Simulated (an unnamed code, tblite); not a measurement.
Cost and result up the ladder for nido-2,3-C2B4H8 (Et for H, site b on B) (C₄H₁₂B₄) (20 atoms). Charge 0, multiplicity 1. Geometry: PBE-D4/def2-SVP.

Cartesian coordinates in Å:
```
C 2.052 1.248 -0.750
B 0.606 1.263 -1.268
B 1.039 -0.228 1.012
B -0.286 0.190 -0.134
B 1.271 -0.312 -0.755
C 2.276 0.476 0.433
H 2.910 1.529 -1.381
H 0.200 1.624 -2.347
H 1.001 -1.109 1.837
C -1.738 -0.448 -0.265
C -2.338 -0.968 1.049
H -1.663 -1.282 -0.997
H -2.428 0.285 -0.735
H -3.336 -1.426 0.898
H -1.688 -1.735 1.518
H -2.461 -0.152 1.793
H 1.551 -1.267 -1.435
H 3.303 0.175 0.695
H -0.275 1.560 -0.332
H 0.001 0.576 1.164
```

The unnamed code on 2 threads of AMD EPYC 7R13 on a shared host and a share (18 GiB) of an NVIDIA H100 80GB HBM3; xTB runs through tblite. Times are rough, summed over both states, and most runs start from the orbitals of an earlier one. PBE0-D4/def2-TZVP serves as the yardstick here, not as an exact answer. Differences are given only for rows in sets of like size (and for xTB, whose basis is part of the method), since another set adds its own error. The other state is a doublet.

The xTB rows come from tblite. Correlated methods freeze 8 core orbitals. The rows differ in basis, and correlated rows in double-zeta sets carry the largest basis error. HOMO above LUMO, or a gap near zero within one spin, warns that the state may not be the lowest or that an electron is smeared out.

Correlated methods converge slowly with the basis, most of all in double-zeta sets.

Raw xTB energies of ions are shifted by several eV.

| level | functions | wall time | vertical IE (eV) | difference from PBE0-D4/def2-TZVP (eV) | remarks |
| --- | --- | --- | --- | --- | --- |
| GFN2-xTB | 44 | – | 12.45 | 3.10 | – |
| GFN1-xTB | 56 | – | 13.85 | 4.50 | – |
| CCSD(T)/def2-SVP | 172 | 30 s | 9.32 | – | – |
| PBE0-D4/def2-TZVP | 320 | 31 s | 9.35 | 0.00 | – |
| LDA (SPW92)/def2-TZVP (with forces) | 320 | 32 s | 9.39 | 0.04 | gap within one spin near zero (+1 doublet) |
| PBE-D4/def2-TZVP | 320 | 32 s | 9.24 | -0.11 | – |
